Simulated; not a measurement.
`CN1BC1` → `B/C=N/C`  (isomerisation)

Computed with an electronic-structure code on PBE0-D4/def2-TZVP structures; ΔE is electronic, products minus reactants. CCSD(T)/CBS is the MP2 limit (def2-TZVPP, def2-QZVPP) plus CCSD(T) − MP2 in def2-TZVPP, frozen cores.

`CN1BC1`:

Cartesian coordinates in Å:
```
C -0.902 1.062 -0.054
N 0.138 0.101 -0.171
B 1.264 -0.468 -0.623
C 0.425 -1.175 0.489
H -1.875 0.612 -0.282
H -0.948 1.464 0.963
H -0.726 1.885 -0.749
H 2.169 -0.354 -1.378
H -0.251 -2.002 0.262
H 0.706 -1.124 1.543
```

`B/C=N/C`:

```xyz
10

B     1.162   -1.706   -0.266
C     0.526   -0.288   -0.283
N    -0.527   -0.065    0.404
C    -1.097    1.251    0.372
H     2.147   -1.937   -0.904
H     0.651   -2.558    0.393
H     0.964    0.533   -0.876
H    -1.146    1.635    1.396
H    -2.132    1.175    0.027
H    -0.548    1.961   -0.262
```

```csv
species,CCSD(T)/CBS(def2) energy (Eh)
`CN1BC1`,-159.17491
`B/C=N/C`,-159.15240
```

Task: Work out ΔE.

Result: ΔE = (-159.15240) − (-159.17491) = 0.02251 Eh = +59.1 kJ/mol.

Task: What do rigid-rotor, harmonic-oscillator terms from PBE0-D4/def2-TZVP frequencies (298.15 K, 1 bar) make of the CCSD(T)/CBS value? (An estimate is asked.)

Result: The calculation gave: ΔZPE = -9.8 kJ/mol, ΔH = +50.8 kJ/mol, ΔS = 11 J/(mol·K), ΔG = +47.6 kJ/mol.

Largest T1 diagnostic among the species: 0.013.

Leaving LDA and LC-ωPBE aside and taking each functional with its dispersion term where it has one, the values, not all of them listed here, spread over 27.5 kJ/mol, from BLYP-D4 to PBE0-D4. LDA lies +29.1 kJ/mol from PBE without D4. From BLYP to BHLYP (50 % exact exchange), in def2-TZVPP and without D4, ΔE moves by +5.7 kJ/mol.

Wall times of runs on species here (10 atoms): BLYP-D4/def2-TZVPP single point (2 runs), 2 to 2.1 s each; PBE0-D4/def2-TZVPP single point (2 runs), 2 to 2.2 s each; LC-wPBE/def2-TZVPP single point (2 runs), 2.1 to 2.2 s each; MP2/def2-QZVPP single point (2 runs), 18 to 23 s each; CCSD(T)/def2-TZVPP single point (2 runs), 54 to 77 s each; PBE0-D4/def2-TZVP vibrational analysis (2 runs), 92 s to 1.7 min each. They ran on 2 threads of Arm Neoverse V2. The hosts were shared with other jobs. The program was a development build.
